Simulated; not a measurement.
Species: Fm2+. Configuration: [Rn] 5f11 6d1 (not the ground configuration).

Method: non-relativistic Kohn-Sham, BLYP, spin-polarised, spherical densities, point nucleus; open shells are filled with parallel spins first (spin-orbit coupling, left out, can overturn this in heavy ions); relativity is left out, which matters for an element this heavy; computed with a radial shooting solver on a logarithmic mesh with Libxc functionals.

Energy parts (eV):
total: -851378.88
kinetic: 851248.14
electron-nucleus: -2018767.03
Hartree: 329752.23
exchange-correlation: -13612.22

Orbitals (lengths in bohr, moments of r in powers of bohr; r(max) is where P^2 peaks):
| orbital | occ. | eigenvalue (eV) | r(max) |
|---|---|---|---|
| 1s down | 1 | -119477.8 | 0.01004 |
| 1s up | 1 | -119477.8 | 0.01004 |
| 2s up | 1 | -21086.60 | 0.05418 |
| 2s down | 1 | -21086.53 | 0.05418 |
| 2p up | 3 | -20461.12 | 0.04189 |
| 2p down | 3 | -20461.07 | 0.04189 |
| 3s up | 1 | -5469.023 | 0.1457 |
| 3s down | 1 | -5468.388 | 0.1457 |
| 3p up | 3 | -5157.093 | 0.1362 |
| 3p down | 3 | -5156.507 | 0.1362 |
| 3d up | 5 | -4573.865 | 0.1058 |
| 3d down | 5 | -4573.423 | 0.1058 |
| 4s up | 1 | -1447.979 | 0.3143 |
| 4s down | 1 | -1447.730 | 0.3143 |
| 4p up | 3 | -1299.610 | 0.3102 |
| 4p down | 3 | -1299.344 | 0.3102 |
| 4d up | 5 | -1021.697 | 0.2965 |
| 4d down | 5 | -1021.379 | 0.2965 |
| 4f up | 7 | -633.1078 | 0.2473 |
| 4f down | 7 | -632.6142 | 0.2474 |
| 5s up | 1 | -329.0435 | 0.6319 |
| 5s down | 1 | -327.0926 | 0.6314 |
| 5p up | 3 | -268.4467 | 0.6467 |
| 5p down | 3 | -266.4492 | 0.6462 |
| 5d up | 5 | -160.7007 | 0.6822 |
| 5d down | 5 | -158.6300 | 0.6816 |
| 6s up | 1 | -55.9139 | 1.351 |
| 6s down | 1 | -54.5193 | 1.354 |
| 6p up | 3 | -39.0550 | 1.475 |
| 6p down | 3 | -37.8165 | 1.481 |
| 5f up | 7 | -33.0000 | 0.7879 |
| 5f down | 4 | -31.0039 | 0.7875 |
| 6d up | 1 | -15.7762 | 1.967 |
| 6d down | 0 | -14.9696 | 1.991 |

The highest occupied level is 6d up at -15.776 eV. Spin moment in Bohr magnetons: 4. The electron density at the nucleus is 7.239e+05 e/bohr^3. Summed over all electrons, <r^2> = 58.26 bohr^2, which gives a Langevin (diamagnetic) susceptibility term of -46.1 x 10^-6 cm^3/mol.

Run time: the run behind this took 0.31 s (wall time) on one thread (processor not recorded).
